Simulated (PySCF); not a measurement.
`InChI=1S/C7H12O/c1-6(2)7(3)5-8-4/h5H,1H2,2-4H3/b7-5+`

Geometry (Å), atoms numbered from 1 in this order:
```xyz
20

C    -2.972   -0.148   -0.726
C    -1.807    0.418   -0.358
C    -1.759    1.890   -0.046
C    -0.571   -0.370   -0.254
C    -0.599   -1.841   -0.546
C     0.588    0.225    0.101
O     1.747   -0.452    0.210
C     2.870    0.301    0.575
H    -3.056   -1.210   -0.965
H    -3.884    0.448   -0.800
H    -1.067    2.423   -0.719
H    -2.752    2.344   -0.157
H    -1.415    2.073    0.985
H     0.392   -2.286   -0.399
H    -1.314   -2.363    0.109
H    -0.913   -2.034   -1.585
H     0.648    1.296    0.322
H     3.721   -0.389    0.633
H     3.099    1.082   -0.173
H     2.737    0.783    1.560
```

Theory: TDDFT CAM-B3LYP/aug-cc-pVDZ circular dichroism and optical rotation, one conformer, gas phase in PySCF 2.14.0. Geometry: PBE0-D3(BJ)/def2-SVP.

No stereocentre is labelled: unless the shape is locked (an allene, a helicene, a hindered biaryl), the mirror image is equally populated and a measured rotation or CD is zero.

**Question.** Draw the ECD and absorption spectra from the lowest 12 states, each a Gaussian of half-width 0.25 eV at 1/e height.

**Answer.** 
| E (eV) | λ (nm) | Δε (L mol⁻¹ cm⁻¹) | ε (L mol⁻¹ cm⁻¹) |
| --- | --- | --- | --- |
| 4.52 | 274 | -0.05 | 506 |
| 4.67 | 265 | -0.22 | 4200 |
| 4.82 | 257 | -0.22 | 16900 |
| 4.97 | 249 | +0.81 | 33300 |
| 5.12 | 242 | +1.90 | 32000 |
| 5.27 | 235 | +1.49 | 15300 |
| 5.42 | 229 | +0.79 | 4730 |
| 5.57 | 222 | +0.58 | 2370 |
| 5.72 | 217 | +0.35 | 1880 |
| 5.87 | 211 | +0.19 | 2850 |
| 6.02 | 206 | +0.48 | 5760 |
| 6.17 | 201 | +0.82 | 6760 |
| 6.32 | 196 | +0.48 | 4410 |
| 6.47 | 191 | -0.27 | 2920 |
| 6.62 | 187 | -0.92 | 3710 |

Δε uses R in velocity form, ε uses f in length form. Only the states computed contribute, so the short-wavelength end is incomplete.

Timing: the PySCF run behind this (20 atoms in its input) needed 2.6 min (wall time) on one thread of Arm Neoverse V1, with a peak memory of 1.3 GiB. The host was shared with other jobs.
